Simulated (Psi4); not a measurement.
gold atom (Au), doublet (core potentials on Au).

Input for Psi4:
```
memory 2 GB

molecule mol {
0 2
  Au    0.000000    0.000000    0.000000
}

set basis def2-tzvp
set reference uks

energy('pbe0')
print_variables()
```

What number of basis functions does PBE0/def2-TZVP (Psi4) give?

40

What total energy does PBE0/def2-TZVP give?

-135.7023 Eh

Predict the <S^2> from PBE0/def2-TZVP.

0.751

These values belong to the state on which the SCF converged, which isn't shown to be the lowest.
